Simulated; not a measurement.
All-electron atom: Pa59+ in [Ar] 3d10 4s2 4p2.

Calculated with a radial shooting solver on a logarithmic mesh with Libxc functionals: Dirac Kohn-Sham, exchange-only PBE, spin-unpolarised, spherical densities, finite nucleus; open shells fill j = l - 1/2 first; Fermi nuclear charge, rms radius 5.6995 fm.

Energy parts (eV):
total: -664444.48
kinetic: 823842.12
electron-nucleus: -1590568.94
Hartree: 111234.25
exchange: -8951.90

Orbitals (lengths in bohr, moments of r in powers of bohr; r(max) is where P^2 peaks):
| orbital | occ. | eigenvalue (eV) | <r^2> | r(max) | <r^4> |
|---|---|---|---|---|---|
| 1s1/2 | 2 | -116143.8 | 0.0002703 | 0.008290 | 2.080e-07 |
| 2s1/2 | 2 | -24414.64 | 0.003973 | 0.04934 | 0.00002813 |
| 2p1/2 | 2 | -23693.99 | 0.002740 | 0.03529 | 0.00001609 |
| 2p3/2 | 4 | -20054.95 | 0.003895 | 0.04406 | 0.00002975 |
| 3s1/2 | 2 | -8561.200 | 0.02490 | 0.1380 | 0.0009316 |
| 3p1/2 | 2 | -8240.462 | 0.02229 | 0.1277 | 0.0007832 |
| 3p3/2 | 4 | -7369.709 | 0.02784 | 0.1445 | 0.001195 |
| 3d3/2 | 4 | -6871.031 | 0.02072 | 0.1109 | 0.0007376 |
| 3d5/2 | 6 | -6690.208 | 0.02218 | 0.1154 | 0.0008319 |
| 4s1/2 | 2 | -4192.681 | 0.09604 | 0.2901 | 0.01280 |
| 4p1/2 | 2 | -4050.998 | 0.09315 | 0.2839 | 0.01226 |
| 4p3/2 | 0 | -3749.304 | 0.1091 | 0.3098 | 0.01666 |
| 4d3/2 | 0 | -3535.997 | 0.09998 | 0.2912 | 0.01453 |
| 4d5/2 | 0 | -3472.492 | 0.1042 | 0.2980 | 0.01573 |
| 5s1/2 | 0 | -2486.450 | 0.2665 | 0.5080 | 0.09503 |

The highest occupied level is 4p1/2 at -4051.0 eV. Summed over all electrons, <r^2> = 0.8296 bohr^2, which gives a Langevin (diamagnetic) susceptibility term of -0.657 x 10^-6 cm^3/mol. The electron density at the nucleus is 5.735e+06 e/bohr^3. The density falls to 0.001 e/bohr^3 at r = 0.74 bohr.

The run behind this needed 0.1 s on one thread (processor not recorded).
